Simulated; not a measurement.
A set of 12 reactions (ligand exchange), with CCSD(T)/CBS values in kJ/mol:

```csv
reaction,ΔE
`[NH2][GeH2][SiH2]Cl` + `N[SiH](O)F` → `[NH2][GeH2][O][SiH](N)F` + `[SiH3]Cl`,-54.0
`CO[Si](N)(F)Cl` + CH₃SH → `CO[Si](F)(Cl)SC` + NH₃,10.7
`C[S][MgH]` + H₂S → `[MgH][SH]` + CH₃SH,-19.4
`NBC[SiH2]Cl` + `BN[SiH2][SiH3]` → `BN([SiH2][SiH3])[SiH2]Cl` + `CBN`,-40.8
`C[N](C)[Hf]([F])([F])[F]` + `CCNC` → `CC[N](C)[Hf]([F])([F])[F]` + `CNC`,1.2
`[OH][Cd][SH]` + H–F → `[F][Cd][SH]` + H₂O,-31.2
`[CH3][In]([NH2])[O][SiH3]` + `CSCS` → `CSCS[SiH3]` + `[CH3][In]([NH2])[OH]`,53.3
`[CH3][Al]([CH3])[CH2]F` + `OBCl` → `[CH3][Al]([CH3])[O]BCl` + `CF`,-188.6
`[NH2][GeH2][SiH2]Cl` + `OBF` → `[NH2][GeH2][O]BF` + `[SiH3]Cl`,-39.1
`CN[SiH](F)OC` + `O[SiH3]` → `CO[SiH](F)O[SiH3]` + CH₃NH₂,-64.1
`[SiH3][CH]1[NH][AlH]1` + `[OH][SnH2][OH]` → `[OH][SnH2][O][SiH3]` + `[CH2]1[NH][AlH]1`,-97.6
`C[Si@@H](O)[Si@H](O)Cl` + `[NH2][GeH2][OH]` → `[OH][GeH2][NH][SiH](O)Cl` + `C[SiH2]O`,-112.8
```

Gas-phase electronic energies from the program, PBE0-D4/def2-TZVP geometries. CBS: MP2 limit from def2 TZ/QZ plus the TZ coupled-cluster correction, frozen cores. This one scheme is used for every species. Functionals use def2-TZVPP. B3LYP here is the variant with VWN-RPA as its local correlation; programs differ in this. def2 core potentials past Kr. For Cd, Ge, Hf, In, Mg, Sn outer-core shells are correlated without core-valence functions, which leaves a few kJ/mol of doubt a bond. Scalar relativity is left out up to krypton. One conformer a species, not always the lowest. Close contacts that the SMILES don't draw, and that count in the energies: Cl···Al 2.55 Å in `[CH3][Al]([CH3])[O]BCl`.

Question: Give the mean, mean absolute and largest difference (level minus CCSD(T)/CBS, kJ/mol) for: PBE-D4, B3LYP-D4, ωB97M-V, B2PLYP, PBE0, HF/def2-TZVPP, SCS-MP2/def2-TZVPP, CCSD/def2-TZVPP, CCSD(T)/def2-TZVPP, HF/def2-QZVPP, MP2/def2-QZVPP, SCS-MP2/def2-QZVPP, MP2/CBS(def2), CCSD/CBS(def2). (Estimate.)

Answer: the program gave:
```tsv
level	mean	mean absolute	largest
PBE-D4	6.5	11.5	22.6
B3LYP-D4	0.8	1.7	6.4
ωB97M-V	-0.1	2.6	-5.0
B2PLYP	0.5	3.4	-6.4
PBE0	5.9	8.0	15.8
HF/def2-TZVPP	-4.2	14.4	29.3
SCS-MP2/def2-TZVPP	-2.7	5.5	-14.0
CCSD/def2-TZVPP	-0.3	3.8	8.8
CCSD(T)/def2-TZVPP	-0.4	2.3	-5.9
HF/def2-QZVPP	-4.9	15.4	31.4
MP2/def2-QZVPP	-2.2	3.5	-7.9
SCS-MP2/def2-QZVPP	-2.7	4.6	-12.0
MP2/CBS(def2)	-1.8	3.2	-6.5
CCSD/CBS(def2)	0.1	2.1	4.8
```

The largest T1 diagnostic in the set is 0.016, for `[F][Cd][SH]` (customary mark 0.02).

CCSD(T)/CBS is a level of theory with its own doubt, and the functionals carry their triple-zeta basis error, so these figures describe this set and don't rank the functionals.

Wall-clock times of runs on species here (2 to 16 atoms): PBE-D4/def2-TZVPP single point (45 runs), 0.2 to 6 s each on 2 to 4 threads, plus one NVIDIA H100 GPU for 11 of the runs; B97M-V/def2-TZVPP single point (35 runs), 0.45 to 19 s each on 2 to 4 threads, plus one NVIDIA H100 GPU for 3 of the runs; CCSD(T)/def2-TZVPP single point (45 runs), 0.25 s to 6.5 min each on 2 to 4 threads, plus one NVIDIA H100 GPU for 13 of the runs; PBE0-D4/def2-TZVP vibrational analysis (35 runs), 0.8 s to 3.7 min each on 2 to 4 threads, plus one NVIDIA H100 GPU for 3 of the runs. They ran on various AMD EPYC, Arm Neoverse and Intel Xeon processors (where recorded). Some hosts and some GPUs were shared, so the times are rough. The program was a development build.
